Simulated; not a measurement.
```xyz
12

B    -2.463   -0.696    0.307
In   -0.326   -0.058    0.220
C     0.828    0.763    1.855
Si    1.024   -0.231   -1.991
H    -3.360    0.053    0.044
H    -2.777   -1.820    0.580
H     1.660    0.090    2.075
H     1.251    1.724    1.554
H     0.232    0.900    2.757
H     2.486   -0.410   -1.753
H     0.864    1.030   -2.776
H     0.581   -1.347   -2.874
```

The species carries charge 0 and has multiplicity 1. In takes the def2 core potential.

Problem. List the B3LYP/def2-TZVPP orbital energies in eV. (Best estimate.)

Solution. The calculation gave: Occupied: -1798.51, -276.38, -184.19, -143.07, -126.81, -98.38, -98.38, -98.38, -83.51, -83.21, -83.16, -20.65, -20.43, -20.41, -20.40, -20.29, -18.22, -14.34, -13.68, -10.84, -10.79, -10.35, -9.69, -9.30, -9.29, -7.00, -6.53. Lowest empty: -2.42, -1.88, -0.02, 0.53, 0.89, 1.13, 1.26, 1.46.

B3LYP here is the variant with VWN-RPA as its local correlation; programs differ in this.
